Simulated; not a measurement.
Input (PBE0/def2-SVP):

Input:
```yaml
crystal:
  periodic: [false, false, false]
  atoms:
    - {symbol: I, position_ang: [2.35809821, -1.08879794, 0.45769637]}
    - {symbol: Si, position_ang: [-0.00000000, -0.00000000, 0.00000000]}
    - {symbol: I, position_ang: [-1.54003672, -1.73390852, -1.25596269]}
    - {symbol: I, position_ang: [-1.11866900, 0.67028309, 2.29235563]}
    - {symbol: I, position_ang: [0.30060750, 2.15242337, -1.49408931]}
basis:
  gaussian:
    orbitals: def2-SVP
hamiltonian:
  xc: {name: PBE0}
total_charge: -1
magnetization: {spin_polarized: true, initial_magnetization: 1}
```

Output:

```
Functional definition: PBE0
integrals: 0.11 GiB planned
1508 factors; integrals over basis functions are off by at most 2.6e-4 eV
mean field: 1.84 GiB planned
mean field evaluation 1: about -40281.1903 eV, gradient 1.5e1 eV
mean field evaluation 2: about -40276.9084 eV, gradient 3.0e1 eV
mean field evaluation 4: about -40282.8104 eV, gradient 3.0e-1 eV
mean field evaluation 8: about -40282.8378 eV, gradient 4.4e-3 eV
mean field evaluation 16: about -40282.8378 eV, gradient 2.9e-5 eV
mean field -40282.83781953 eV, -1480.3669851794 hartree, gradient 2.9e-5 eV, S^2 0.753346; 0 other end points of the search recorded, 0 dependent functions left out
reference -40282.83784605 eV, -1480.3669861542 hartree; 58, 57 occupied and 64, 65 virtual orbitals, 1508 factors
Total energy: -40282.83784605 eV, -1480.3669861542 hartree
```
